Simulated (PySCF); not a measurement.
Match the calculated data to a structure.

All candidates are C5H10O2Si.

| technique | computed result |
| --- | --- |
| 1H NMR | chemical shifts (computed TMS as zero) by class: 4.61 (1 H), 3.83 (3 H), 2.38 (1 H), 2.36 (1 H), 1.86 (1 H), 1.21 (3 H) ppm [GIAO PBE0/pcSseg-1] |
| NMR, other nuclei | isotropic shieldings of nuclei other than C and H, by class: 293 (1 O), 311 (1 O), 401 (1 Si) ppm [GIAO PBE0/pcSseg-1] |
| Rotational structure | rotational constants A, B, C: 2.641, 0.801, 0.649 GHz [GFN2-xTB] |
| 13C NMR | chemical shifts (computed TMS as zero) by class: 114.2 (1 C), 86.4 (1 C), 51.1 (1 C), 16.8 (1 C), 16.3 (1 C) ppm [GIAO PBE0/pcSseg-1] |
| Dipole | 2.87 D [PBE0/pcSseg-1] |

Electronic properties: PySCF, gas phase, density fitting. Levels stand in brackets. Isolated species at its GFN2-xTB geometry (one conformer only). NMR classes are plain means over equivalent atoms (diastereotopic ones count apart unless rotation or inversion swaps them), as if these changed places fast.

Question: Which candidate is it?
A. `C=CO[SiH2]CC(C)=O`
B. `C/C=C(\C)[SiH2]OC=O`
C. `C=CO[Si@H]1CCOC1`
D. `C=C[C@]1(O)C[Si@@H](O)C1`
E. `CCC#C[Si@H](O)OC`

Answer: E. It is `CCC#C[Si@H](O)OC`. Numbering: `[CH3:1][CH2:2][C:3]#[C:4][Si@H:5]([OH:6])[O:7][CH3:8]`. Its formula, C5H10O2Si, gives 2 degrees of unsaturation: 0 rings and 2 π bonds in the structure found. 5 carbons fall into 5 classes; from least to most shielded: alkyne carbon [C3] (114.2 ppm), alkyne carbon [C4] (86.4 ppm), methoxy carbon [C8] (51.1 ppm), methyl carbon [C1] (16.8 ppm), propargylic carbon [C2] (16.3 ppm). Hydrogen classes from least to most shielded: 1 H on an oxygen-bound silicon, Si5 (4.61 ppm), 3 H on a methoxy carbon, C8 (3.83 ppm), 1 H on a propargylic carbon, C2 (2.38 ppm), 1 H on a propargylic carbon, C2 (2.36 ppm), 1 H on a silanol oxygen, O6 (1.86 ppm), 3 H on a methyl carbon, C1 (1.21 ppm). The other shieldings belong to: 293 ppm, silanol oxygen [O6]; 311 ppm, silyl ether oxygen [O7]; 401 ppm, oxygen-bound silicon [Si5]. The optimised geometry has point group C1 and is an asymmetric top.

The others, at the same levels:
- `C=CO[SiH2]CC(C)=O` fails: its computed 13C shifts are 206.7 (1 C), 156.4 (1 C), 95.2 (1 C), 36.8 (1 C), 34.3 (1 C) ppm, 1H shifts are 6.69 (1 H), 5.10 (2 H), 4.46 (1 H), 4.40 (1 H), 2.68 (2 H), 2.12 (3 H) ppm and rotational constant A is 3.749 GHz (against 2.641 GHz).
- `C/C=C(\C)[SiH2]OC=O` fails: its computed 13C shifts are 165.1 (1 C), 151.2 (1 C), 134.4 (1 C), 16.7 (1 C), 15.1 (1 C) ppm, 1H shifts are 8.14 (1 H), 6.93 (1 H), 5.22 (2 H), 1.90 (3 H), 1.69 (3 H) ppm and rotational constant A is 3.979 GHz (against 2.641 GHz).
- `C=C[C@]1(O)C[Si@@H](O)C1` fails: it has 4 carbon classes against 5; its computed 13C shifts are 157.4 (1 C), 112.7 (1 C), 76.8 (1 C), 40.9 (2 C) ppm, 1H shifts are 6.34 (1 H), 5.37 (1 H), 5.28 (1 H), 5.20 (1 H), 2.02 (1 H), 1.71 (2 H), 1.48 (2 H), 0.68 (1 H) ppm and rotational constant A is 4.106 GHz (against 2.641 GHz).
- `C=CO[Si@H]1CCOC1` fails: its computed 13C shifts are 156.8 (1 C), 96.0 (1 C), 72.8 (1 C), 60.9 (1 C), 16.9 (1 C) ppm, 1H shifts are 6.69 (1 H), 5.26 (1 H), 4.45 (1 H), 4.41 (1 H), 4.40 (1 H), 3.98 (1 H), 3.52 (1 H), 3.24 (1 H), 0.94 (1 H), 0.94 (1 H) ppm and rotational constant A is 4.172 GHz (against 2.641 GHz).

Each candidate is one conformer, not necessarily the lowest. The conformers computed, where there is a choice (atom-mapped SMILES and torsion angles):
- `[CH3:1][CH2:2][C:3]#[C:4][Si@H:5]([OH:6])[O:7][CH3:8]`: C4–Si5–O7–C8 -54°, H–O6–Si5–C4 -91°
- `[CH2:1]=[CH:2][O:3][SiH2:4][CH2:5][C:6]([CH3:7])=[O:8]`: C1–C2–O3–Si4 -3°, C2–O3–Si4–C5 -68°, O3–Si4–C5–C6 -173°, Si4–C5–C6–C7 -96°
- `[CH3:1]/[CH:2]=[C:3](\[CH3:4])[SiH2:5][O:6][CH:7]=[O:8]`: C2–C3–Si5–O6 -1°, C3–Si5–O6–C7 179°, Si5–O6–C7–O8 0°
- `[CH2:1]=[CH:2][C@:3]1([OH:4])[CH2:5][Si@@H:6]([OH:7])[CH2:8]1`: C1–C2–C3–O4 -7°, H–O4–C3–C2 -55°, H–O7–Si6–C5 48°

The conformers of `C=CO[Si@H]1CCOC1` aren't listed.

Timing: 9 timed runs behind this (inputs of 18 atoms) took 39 s to 2.3 min of wall time each (median 1.9 min), on one thread of various Arm Neoverse and Intel Xeon processors. The hosts were shared, so the times are rough.
